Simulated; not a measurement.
Correlation energies from several functionals, in hartree. Species: Rn [Rn]; Ne [Ne]. Method: non-relativistic Kohn-Sham, PBE, spin-polarised, spherical densities, point nucleus; computed with a radial shooting solver on a logarithmic mesh with Libxc functionals. Every spin shell is full or empty, so the densities are truly spherical. Functionals are evaluated on that one density, not self-consistently.

functional	Rn	Ne
PW92	-8.9914	-0.74030
VWN5	-9.0269	-0.74387
Wigner	-4.6459	-0.51481
PBE	-5.3235	-0.34699
PBEsol	-5.9524	-0.40839
LYP	-4.6683	-0.38302
P86	-5.9824	-0.38520
PW91	-5.7063	-0.37838
AM05	-8.4811	-0.66533
revTPSS	-5.3668	-0.36123
SCAN	-5.3452	-0.34404
B95	-6.6063	-0.38777
Tao-Mo	-5.2043	-0.31120

Cost: of two timed runs behind this, the shorter took 0.17 s of wall time and the longer 0.43 s, on one thread (processor not recorded).
